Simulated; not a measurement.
Results of a calculation; reference values are marked as such.
Species: As I. Configuration: [Ar] 3d10 4s2 4p3. Level of theory: scalar-relativistic Kohn-Sham, BLYP, spin-unpolarised, spherical densities, point nucleus (a radial shooting solver on a logarithmic mesh with Libxc functionals).

Normalised radial functions P(r) = r R(r), r in bohr:

```
   r/bohr * 3d, o 4p (the largest magnitude, 1.2, reaches the edge; | marks zero, & curves that meet)
 0.003481                             &
 0.004606                             &
 0.006046                             &
 0.007936                             &
   0.0105                             &
  0.01378                             &
  0.01824                             *o
  0.02394                             *o
  0.03167                             *o
  0.04157                             |*o
  0.05456                             |* o
  0.07219                             | *o
  0.09476                             |   &
   0.1254                             |   o  *
   0.1646                             | o        *
    0.216                             o               *
   0.2858                          o  |                    *
   0.3752                       o     |                         *
   0.4964                       o     |                          *
   0.6516                          o  |                        *
   0.8552                             | o                *
    1.132                             |       o    *
    1.485                             |      *     o
    1.965                             |  *           o
     2.58                             |*            o
    3.413                             *         o
     4.48                             *     o
     5.88                             *  o
     7.78                             *o
```

3d: eigenvalue -40.516 eV, 0 radial nodes, <r> = 0.679 bohr, 90 % of the charge inside 1.14 bohr. 4p: eigenvalue -5.066 eV, 2 radial nodes at r = 0.216, 0.778 bohr, <r> = 2.57 bohr, 90 % of the charge inside 4.04 bohr.

Timing: the calculation behind this took 0.14 s of wall time on one thread (processor not recorded).
